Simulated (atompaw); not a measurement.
# Pseudopotential generation for nickel (Ni): PAW (atompaw), PBE, scalar-relativistic.

* Element: Ni
* Generator: atompaw 4.2.0.5
* Type: PAW
* Functional: PBE
* Relativity: scalar-relativistic
* Frozen core: [Ar]
* Valence charge: 10
* Reference configuration: 3d7 4s0 4p0 (charge +3)
* Partial waves: 4s (bound, empty); 4s channel at -1.2 Ry; 4p (bound, empty); 4p channel at -1.1 Ry; 3d (bound); 3d channel at -1.25 Ry
* Local potential: ultrasoft scheme with l = 3 at 0 Ry, radius 2.05 bohr
* Core correction: smooth core density matched at 1.30 bohr
* Augmentation charge: sinc compensation charge, radius 2.10 bohr; PAW radius 2.20 bohr; waves and projectors: bloechl

All-electron outer shells of the reference configuration (PBE, scalar-relativistic, ld1.x):

| shell | level (eV) | outermost node (bohr) | outermost maximum (bohr) |
| --- | --- | --- | --- |
| 3p | -110.71 | 0.27 | 0.64 |
| 3d | -47.06 | – | 0.62 |
| 4s | -33.48 | 0.90 | 1.88 |
| 4p | -25.45 | 0.96 | 2.15 |

Problem. Does the generator finish with these settings?

Solution. No. atompaw 4.2.0.5 stopped with "atompaw: The overlap operator has at least one negative eigenvalue!": the overlap operator built from these waves and projectors is not positive definite.

Timing: the atompaw run behind this lasted 0.96 s of wall time on one thread (processor not recorded).
